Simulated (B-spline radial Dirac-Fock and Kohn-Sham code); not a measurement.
## Binding energies of Lr⁴⁹⁺

System: the Lr⁴⁹⁺ ion, 1s2 2s2 2p6 3s2 3p6 3d10 4s2 4p6 4d10 4f8; nuclear rms radius 5.9465 fm (A = 266).

Calculated with a radial B-spline solver, using relaxed Dirac-Fock hole states (ΔSCF) with Breit and QED corrections and a finite nucleus. No correlation. Energies are counted from the vacuum level.

All terms are in eV, carry their sign (relaxation lowers the binding energy) and add up to the binding energy; ⟨r⟩ is the mean radius of the orbital in the initial state.

```csv
subshell,−ε (Koopmans),relaxation,Breit,QED,binding energy,⟨r⟩ (bohr)
1s,156390.8,-88.70,-718.31,-385.94,155197.8,0.011
2s,32518.5,-42.59,-96.29,-69.18,32310.5,0.047
2p1/2,31543.9,-49.24,-159.35,-9.95,31325.4,0.037
2p3/2,24702.9,-40.64,-76.94,-10.03,24575.3,0.049
3s,10157.3,-16.36,-21.14,-16.30,10103.5,0.123
3p1/2,9711.3,-18.01,-34.58,-2.91,9655.8,0.115
3p3/2,8059.8,-14.29,-16.11,-2.95,8026.4,0.135
3d3/2,7381.4,-17.60,-15.08,0.90,7349.6,0.116
3d5/2,7073.1,-16.40,-10.37,0.19,7046.5,0.122
4s,4205.7,-3.30,-6.34,-4.88,4191.2,0.258
4p1/2,3996.4,-3.56,-10.05,-0.83,3981.9,0.254
4p3/2,3499.4,-2.54,-4.46,-0.90,3491.5,0.287
4d3/2,3174.6,-2.93,-3.93,0.23,3167.9,0.277
4d5/2,3083.9,-2.61,-2.60,0.03,3078.7,0.286
4f,2674.4,-3.31,-0.99,0.21,2670.3,0.265
```

For the deepest level, K (1s), the Breit terms make up -0.463 % of the binding energy, QED -0.249 % and orbital relaxation -0.057 %.

Spin-orbit splittings: 2p 6750.1 eV, 3p 1629.4 eV, 3d 303.1 eV, 4p 490.4 eV, 4d 89.19 eV.

Going to the tabulated ground configuration of the next ion removes an electron from N6,7 (4f), computed at 2670.3 eV. NIST lists 2570 ± 120 eV as the ionisation energy of this species (theoretical), -100.25 eV from the computed value, within the stated uncertainty.
